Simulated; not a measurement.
Values are calculated unless marked as measured or tabulated.
All-electron atom: the cerium ion Ce3+ in [Kr] 4d10 4f1 5p6 5f2 (not the ground configuration).

Level of theory: scalar-relativistic Kohn-Sham, BLYP, spin-unpolarised, spherical densities, point nucleus (a radial shooting solver on a logarithmic mesh with Libxc functionals).

Energy parts (hartree):
total: -8855.5781
kinetic: 9386.9026
electron-nucleus: -21374.0115
Hartree: 3340.0848
exchange-correlation: -208.5540

Orbitals (lengths in bohr, moments of r in powers of bohr):
| orbital | occ. | eigenvalue (hartree) | <1/r> |
|---|---|---|---|
| 1s | 2 | -1481.646 | 63.35 |
| 2s | 2 | -238.4773 | 14.60 |
| 2p | 6 | -213.7449 | 13.83 |
| 3s | 2 | -52.48418 | 5.300 |
| 3p | 6 | -44.62003 | 5.019 |
| 3d | 10 | -33.44897 | 4.761 |
| 4s | 2 | -11.76189 | 2.213 |
| 4p | 6 | -9.19307 | 2.042 |
| 4d | 10 | -5.49391 | 1.784 |
| 5s | 0 | -2.78921 | 0.9133 |
| 5p | 6 | -2.09224 | 0.8036 |
| 4f | 1 | -1.58205 | 1.289 |
| 5d | 0 | -1.17506 | 0.6148 |
| 5f | 2 | -0.48124 | 0.3435 |

The highest occupied level is 5f at -13.095 eV. The configuration is held as typed, so some empty levels lie below it. Summed over all electrons, <r^2> = 63.84 bohr^2, which gives a Langevin (diamagnetic) susceptibility term of -50.6 x 10^-6 cm^3/mol. The density falls to 0.001 e/bohr^3 at r = 5.03 bohr.

The calculation behind this took 0.18 s (wall time) on one thread (processor not recorded).
